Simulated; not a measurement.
Program: an electronic-structure code.

Input:

```yaml
crystal:
  periodic: [false, false, false]
  atoms:
    - { symbol: Mg, position_ang: [0.672273, -1.65868, 0.701545] }
    - { symbol: Sn, position_ang: [-0.300177, 0.738259, -0.319735] }
    - { symbol: H, position_ang: [1.175797, -3.099327, 1.534978] }
    - { symbol: H, position_ang: [-1.799472, 0.465194, -1.178866] }
    - { symbol: H, position_ang: [0.766087, 1.82662, -1.326316] }
    - { symbol: H, position_ang: [-0.775479, 1.752179, 0.920998] }
basis:
  gaussian: { orbitals: def2-SVP }
hamiltonian:
  xc: pbe0
md:
  timestep: 1.0
  n_steps: 25
  ensemble: nvt_langevin
  temperature: 300.0
  initial_velocities: maxwell_boltzmann
  seed: 63550
  friction: 0.01
  masses: [{ species: H, mass: 10.0 }]
  dt: 0.5
scf:
  lower_state_search: "off"
```

Launched with:

```bash
$ dft run input.yaml --threads 1 --pin off --max-ram 2048MiB --backend cpu --events-out ev --progress --plain --runs-dir out
```

Question: What happens when this is run?

Answer: The program refused the input.

```
Error: YAML parse error: error: line 23 column 3: unknown field `dt`, expected one of timestep, n_steps, ensemble, temperature, temperature_schedule, friction, pressure, stress_2d, fix_cell, beads, quantum_up_to, nose_hoover, initial_velocities, initial_site_velocities, seed, constraints, density_extrapolation, masses
  --> <input>:23:3
   |
21 |   friction: 0.01
22 |   masses: [{ species: H, mass: 10.0 }]
23 |   dt: 0.5
   |   ^ unknown field `dt`, expected one of timestep, n_steps, ensemble, temperature, temperature_schedule, friction, pressure, stress_2d, fix_cell, beads, quantum_up_to, nose_hoover, initial_velocities, initial_site_velocities, seed, constraints, density_extrapolation, masses
24 | scf:
25 |   lower_state_search: "off"
```

Timing: the PBE0/def2-SVP dynamics run behind this (6 atoms in its input) lasted 0.02 s of wall time on one thread of Intel Xeon 6975P-C (Granite Rapids). The host was shared, so the time is rough. The program was a development build.
